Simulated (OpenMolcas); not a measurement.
**At⁴⁺: effect of the active space**

```json
{
 "Program": "OpenMolcas 26.06",
 "Method": "SS-CASPT2 or its RAS form, IPEA 0.25 Eh, imaginary shift 0.1 Eh",
 "Basis": "ANO-RCC-VTZP",
 "Scalar Hamiltonian": "DKH2, point nucleus",
 "Spin-orbit coupling": "state interaction with AMFI integrals over the reference wave functions, term energies averaged over their components"
}
```

A. 3 electrons in 4 orbitals (6s 6p); 2S+1 = 4 odd, 1 root; 2S+1 = 2 odd, 11 roots; 2S+1 = 4 even, 3 roots; 2S+1 = 2 even, 9 roots; closed shells correlated: 5d; CASPT2 step about 7 core-seconds
B. 3 electrons in 8 orbitals (6s 6p 7s 7p); 2S+1 = 4 odd, 1 root; 2S+1 = 2 odd, 11 roots; 2S+1 = 4 even, 3 roots; 2S+1 = 2 even, 6 roots; closed shells correlated: 5d; CASPT2 step about 10 core-seconds
C. 3 electrons in 9 orbitals (RAS2 6s 6p; RAS3 6d, at most 2 electrons); 2S+1 = 4 odd, 1 root; 2S+1 = 2 odd, 11 roots; 2S+1 = 4 even, 3 roots; 2S+1 = 2 even, 9 roots; closed shells correlated: 5d; CASPT2 step roughly 20 core-seconds

Energies in cm⁻¹ above 6s² 6p ²P°_1/2.

```csv
Level,A,B,C
6s² 6p ²P°_1/2,0.0,0.0,0.0
6s² 6p ²P°_3/2,31630,32100,31820
6s 6p² ⁴P_1/2,97020,104730,97850
6s 6p² ⁴P_3/2,117580,118860,118380
```

Among A to C the level of the table that moves most is 6s 6p² ⁴P_1/2, by 7700 cm-1 (lowest in A, highest in B). Moves below CASPT2's spread within the term are not significant.

Over all roots computed the reference weight is 0.84 to 0.94 in A, 0.82 to 0.94 in B; the roots of lowest weight are the least certain, and an intruder state may touch them. Spin-orbit splittings of 6p shells tend to come out small when the coupling is added on scalar orbitals. Terms of s pⁿ other than that of highest spin mix with s² pⁿ⁻² d, which this space lacks; all of them can be thousands of cm-1 off, and some have no real level of that name (holds for A; B). The run also gave levels led by 6s² 7p, which use shells meant for correlation; these and all levels above them are left out (holds for B). The run also gave levels led by 6s 6p 6d, which use shells meant for correlation; these and all levels above them are left out (holds for C). Some terms mix strongly with configurations of 6d, whose occupation reaches 0.28 (6s 6p² ²D) (holds for C). Levels of configurations outside the active space are missing. The table leaves out levels that lie high or whose names do not pair safely across all columns.

° marks odd parity.
